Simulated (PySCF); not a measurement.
Input for PySCF:
```python
from pyscf import gto, scf, mp

mol = gto.M(
    atom='''
C     0.681378    1.872858    0.016450
C     0.625982    0.509039    0.003613
C    -0.527155   -0.342904   -0.002228
C    -0.546740   -1.686648   -0.014945
H    -0.390157    2.282348    0.022423
H     1.581379   -0.039362   -0.003452
H    -1.491252    0.172628    0.004542
H     0.366432   -2.267594   -0.022237
H    -1.467193   -2.262090   -0.018615
''',
    basis='cc-pvdz',
    charge=-1,
    spin=0,
    verbose=4,
    max_memory=1800,
)

mf = scf.RHF(mol)
mf.kernel()

pt = mp.MP2(mf, frozen=4)
pt.kernel()
print('E(MP2) = %.10f' % pt.e_tot)
```

Task: Give the total energy at the level MP2/cc-pVDZ (PySCF).

Result: -154.7973 Eh

Task: Give the SCF-reference Mulliken (on the basis functions themselves) charges in atom order at the level MP2/cc-pVDZ.

Result: C1 -0.36, C2 -0.19, C3 -0.03, C4 -0.13, H5 -0.11, H6 -0.08, H7 -0.04, H8 -0.02, H9 -0.03

Task: What is the computed SCF-reference HOMO energy (MP2/cc-pVDZ)?

Result: -2.39 eV

Task: Predict the number of basis functions from MP2/cc-pVDZ.

Result: 81

Task: Give the MP2 correlation energy at the level MP2/cc-pVDZ.

Result: -0.5359 Eh

Task: Estimate the nuclear repulsion energy that MP2/cc-pVDZ returns for this input.

Result: 96.2819 Eh
